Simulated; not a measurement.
`COB(O)Cl` + NH₃ → `COB(N)O` + HCl  (ligand exchange at a B–Cl bond)

Gas-phase electronic energies from the program, PBE0-D4/def2-TZVP geometries. CCSD(T)/CBS is the MP2 limit (def2-TZVPP, def2-QZVPP) plus CCSD(T) − MP2 in def2-TZVPP, frozen cores. This one scheme is used for every species. DFT in def2-TZVPP. B3LYP here is the variant with VWN-RPA as its local correlation; programs differ in this. Each species was taken in one conformer, which may not be the lowest.

(1) Is it downhill or uphill in electronic energy at CCSD(T)/CBS, and by how much? (Estimate.)

(2) What do these levels give: B3LYP-D4, ωB97M-V, PBE, PBE0, B3LYP, HF/def2-TZVPP, MP2/def2-TZVPP, CCSD/def2-TZVPP, CCSD(T)/def2-TZVPP, SCS-MP2/def2-QZVPP, HF/CBS(def2), CCSD/CBS(def2)? (Best estimate.)

Largest T1 diagnostic among the species: 0.012.

Answers

(1) Computed: Downhill: ΔE = -0.06 eV.

(2) The program gave: B3LYP-D4 -0.07, ωB97M-V -0.06, PBE -0.02, PBE0 -0.05, B3LYP -0.08, HF/def2-TZVPP -0.12, MP2/def2-TZVPP -0.03, CCSD/def2-TZVPP -0.09, CCSD(T)/def2-TZVPP -0.06, SCS-MP2/def2-QZVPP -0.04, HF/CBS(def2) -0.12, CCSD/CBS(def2) -0.08 eV.

In def2-TZVPP, CCSD(T) changes the Hartree–Fock value by +0.05 eV (the triples alone add +0.02 eV) and MP2 changes it by +0.09 eV. From PBE to PBE0 (25 % exact exchange), in def2-TZVPP and without D4, ΔE moves by −0.03 eV.

Wall times of runs on species here (2 to 11 atoms): B97M-V/def2-TZVPP single point (3 runs), 0.7 to 7.5 s each on 2 to 4 threads; MP2/def2-QZVPP single point, 24 s on 4 threads. The processor was AMD EPYC 7R13 (where recorded). Some hosts were shared, so the times are rough. The program was a development build.
